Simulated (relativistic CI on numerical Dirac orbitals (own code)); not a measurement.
# What each ingredient does to the levels of Rg⁴¹⁺

Base calculation: Dirac-Coulomb-Breit CI, separate exchange-only KLI orbitals for each configuration, QED by a radiative potential, unscaled Slater integrals.

Configuration list (outside the closed core [Kr] 4d10 4f14): 5s2 5p6 5d2, 5s2 5p6 5d 5f, 5s2 5p5 5d3, 5s2 5p6 5d 5g, 5s2 5p6 5d 6s, 5s2 5p5 5d2 5f, 5s 5p6 5d3, 5s2 5p6 5f 6s, 5s2 5p5 5d2 5g, 5s2 5p6 5d 6p, 5s 5p6 5d2 5f, 5s2 5p6 5f2, 5s2 5p5 5f3, 5s2 5p6 6s2, 5s2 5p5 5f 6s2. Double excitations out of closed p, d and f shells are left out; levels of such configurations are missing from the list, as are those of other unlisted configurations, and high levels can miss mixing partners. These lack a partner that the ground configuration has and come out too high: 5s2 5p5 5d2 5g, 5s 5p6 5d2 5f.

Variants: (1) QED terms removed; (2) only the first 3 configurations. Shifts of the energy above 5s2 5p6 5d2 3F_2, in cm⁻¹, for the lowest level and the first level of each name with at least 55 % of one term (blank where a level changes its place among those of its configuration and J or its character, or is not in the variant):

```json
{"Level": "5s2 5p6 5d2 3F_2", "Base": "0", "Δ(1)": "0", "Δ(2)": "0"}
{"Level": "5s2 5p6 5d2 3P_0", "Base": "61023", "Δ(1)": "-5", "Δ(2)": "+1044"}
{"Level": "5s2 5p6 5d2 3F_3", "Base": "304689", "Δ(1)": "-558", "Δ(2)": "-30"}
{"Level": "5s2 5p6 5d2 3P_1", "Base": "340663", "Δ(1)": "-554", "Δ(2)": "+1578"}
{"Level": "5s2 5p6 5d2 1G_4", "Base": "342351", "Δ(1)": "-560", "Δ(2)": "+1719"}
{"Level": "5s2 5p6 5d2 3F_4", "Base": "630939", "Δ(1)": "-1114", "Δ(2)": "+834"}
{"Level": "5s2 5p6 5d2 1S_0", "Base": "718108", "Δ(1)": "-1118", "Δ(2)": "-2017"}
{"Level": "5s2 5p5 5d3 3P°_1", "Base": "1953848", "Δ(1)": "+2823", "Δ(2)": "-17006"}
{"Level": "5s2 5p6 5d 5f 3H°_4", "Base": "1957330", "Δ(1)": "+376", "Δ(2)": "-12491"}
{"Level": "5s2 5p5 5d3 3I°_7", "Base": "1959992", "Δ(1)": "+2833", "Δ(2)": "-14026"}
```

At this charge energies of transitions that change n are usually good to better than 1 %, and those within a shell (Δn = 0) to a few per cent.

Ionisation energy from the two ground configurations alone: base 1518.74 eV.

LS names give the leading component of a level, which can be under half, so a name can repeat, a term be missing and a line seem to break the LS rules.

Run times: 3 timed runs behind this needed 0.35 to 2.8 s of wall time each, on one thread of Arm Neoverse N1 or Arm Neoverse V1. The hosts were shared with other jobs.
